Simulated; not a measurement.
Q: These are the eigenvalues of the occupied orbitals of an atom or ion with whole-number occupations (hartree). Method: Dirac Kohn-Sham, BLYP, spin-unpolarised, spherical densities, finite nucleus; Fermi nuclear charge, rms radius of each element as measured or else 0.836 A^(1/3) + 0.57 fm; computed with a radial shooting solver on a logarithmic mesh with Libxc functionals.

| orbital | eigenvalue |
|---|---|
| 1s1/2 | -3947.356 |
| 2s1/2 | -747.1130 |
| 2p1/2 | -721.1822 |
| 2p3/2 | -601.6636 |
| 3s1/2 | -203.2768 |
| 3p1/2 | -191.3766 |
| 3p3/2 | -164.0236 |
| 3d3/2 | -144.7535 |
| 3d5/2 | -139.0971 |
| 4s1/2 | -67.02505 |
| 4p1/2 | -61.67983 |
| 4p3/2 | -54.56672 |
| 4d3/2 | -45.91930 |
| 4d5/2 | -44.58251 |
| 4f5/2 | -33.23884 |
| 4f7/2 | -32.89185 |
| 5s1/2 | -29.93757 |
| 5p1/2 | -27.73734 |

Which element is it, and in what charge state? The configuration may be excited. Open shells, if any, fill j = l - 1/2 first.

A: Z = 89, actinium, charge +25: Ac25+ in [Kr] 4d10 4f14 5s2 5p2. The list shows which subshells hold electrons but not how many an open one holds; the 1s level, -3947.4 hartree, gives Z - s = 88.9 by -(Z - s)^2/2, which with screening and relativity narrows Z to a few neighbours, and the depths of the outer levels then fix element, charge and occupations together.

The run behind this needed 0.16 s of wall time on one thread (processor not recorded).
